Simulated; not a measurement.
Results at the PBE0-D4/def2-TZVP geometry: HOMO energy (B3LYP/def2-TZVPP) -6.60 eV; HOMO–LUMO gap (PBE/def2-TZVPP) 4.24 eV; LUMO energy (PBE0/def2-TZVPP) -0.60 eV.

Question: Which molecule gave them?
A. `OCCCS`
B. `[SiH3]OCCS`
C. `C[C@H]1[SiH2][Si@@H]1F`
D. `N[SiH](Cl)[GeH3]`

Answer: C. The others give `N[SiH](Cl)[GeH3]`: -7.66, 5.71, -0.06; `[SiH3]OCCS`: -6.79, 4.97, 0.08; `OCCCS`: -6.61, 5.05, 0.40.

B3LYP here is the variant with VWN-RPA as its local correlation; programs differ in this.

Wall-clock time of a run on species here: PBE0-D4/def2-TZVP vibrational analysis, 4.7 min. It ran on 4 threads (processor not recorded). Development build of the program.
